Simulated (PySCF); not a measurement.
## Electron correlation in He (helium, neutral)

1s2, closed-shell 1S. Computed with PySCF 2.14 in def2-QZVPPD, with no relativity, point nucleus. Frozen: nothing; 2 electrons correlated.

With two correlated electrons CCSD is exact within the correlated space (frozen core and kept virtual orbitals).

| level | correlation energy (mhartree) |
| --- | --- |
| CCSD | -40.85 |

Diagnostics: T1 = 0.0014, D1 = 0.0019, largest double amplitude 0.034.

Cost of the coupled-cluster step: about 0.13 core-seconds, for 2 correlated electrons.
